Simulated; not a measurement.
Exchange energies: the exact (Fock) value of the Kohn-Sham orbitals and density-functional approximations, in hartree. Species: Bh [Rn] 5f14 6d5 7s2; Lu2+ [Xe] 4f14 6s1; Cd2+ [Kr] 4d10; As4+ [Ar] 3d10 4s1; Sb [Kr] 4d10 5s2 5p3. Calculated with a radial shooting solver on a logarithmic mesh with Libxc functionals: non-relativistic Kohn-Sham, PBE, spin-polarised, spherical densities, point nucleus. Every spin shell is full or empty, so the densities are truly spherical. Functionals are evaluated on that one density, not self-consistently.

exact: Bh -553.071; Lu2+ -282.129; Cd2+ -148.488; As4+ -80.1904; Sb -163.751
LDA: Bh -534.66; Lu2+ -271.36; Cd2+ -141.13; As4+ -75.612; Sb -155.85
B88: Bh -553.32; Lu2+ -282.97; Cd2+ -148.50; As4+ -80.312; Sb -163.77
B86b: Bh -552.91; Lu2+ -282.80; Cd2+ -148.46; As4+ -80.313; Sb -163.73
EV93: Bh -549.85; Lu2+ -281.44; Cd2+ -148.09; As4+ -80.368; Sb -163.23
TPSS: Bh -550.32; Lu2+ -281.62; Cd2+ -148.08; As4+ -80.207; Sb -163.26
SCAN: Bh -552.91; Lu2+ -282.83; Cd2+ -148.74; As4+ -80.421; Sb -164.02
r2SCAN: Bh -551.70; Lu2+ -282.15; Cd2+ -148.35; As4+ -80.218; Sb -163.57
TASK: Bh -544.08; Lu2+ -277.07; Cd2+ -145.15; As4+ -78.249; Sb -160.10

Timing: 5 timed runs behind this needed 0.2 to 0.39 s of wall time each (median 0.26 s), on one thread (processor not recorded).
